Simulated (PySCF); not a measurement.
**19F chemical shifts**

PySCF 2.14.0 with density-fitted response routines calculation with shielding tensors at PBE0/pcSseg-1 (GIAO) and GFN2-xTB geometry; one averaged value for each set of equivalent atoms, one conformer, non-relativistic Hamiltonian, in vacuum.

Shieldings were converted by a linear fit to measured shifts: 19F (scatter 6.0 ppm rms, 7.0 ppm with the 5 outliers that the fit left out vs CFCl3, solution or neat liquid, with a term for F on sp3 carbon). Occasional misses reach two or three times the rms, and more in compound classes unlike the fitted ones.

(1) Give the 19F shifts of `CO/C([SiH3])=C(/F)[SiH2]C1CC1`, `C=C[Si@@H]1[C@@H](CF)C[Si@@H]1OC`, `COC[C@@H]1[SiH2]C=C[SiH2][C@H]1F`.

(2) Order these by 19F shift, lowest first.
A. C=C[Si@@H]1[C@H](CF)C[Si@@H]1OC
B. CO/C([SiH3])=C(\F)[SiH2]C1CC1
C. C=C[C@@H]1[C@@H](F)CC[Si@H]1O[SiH3]

Answers

(1) 
| compound | environment | δ (ppm) |
| --- | --- | --- |
| CO/C([SiH3])=C(/F)[SiH2]C1CC1 | vinylic fluorine | -138.8 |
| C=C[Si@@H]1[C@@H](CF)C[Si@@H]1OC | fluorine on an sp3 carbon | -204.6 |
| COC[C@@H]1[SiH2]C=C[SiH2][C@H]1F | fluorine on an sp3 carbon | -203.6 |

(2) A (-201.3 ppm, fluorine on an sp3 carbon), C (-170.8 ppm, fluorine on an sp3 carbon), B (-138.2 ppm, vinylic fluorine).

Timing: 6 timed runs behind this (PBE0/pcSseg-1 NMR shielding; inputs of 23 atoms) took 71 s to 2.1 min of wall time each (median 91 s), on one thread of Arm Neoverse N1 or Arm Neoverse V1. The hosts were shared with other jobs, which can slow a run.
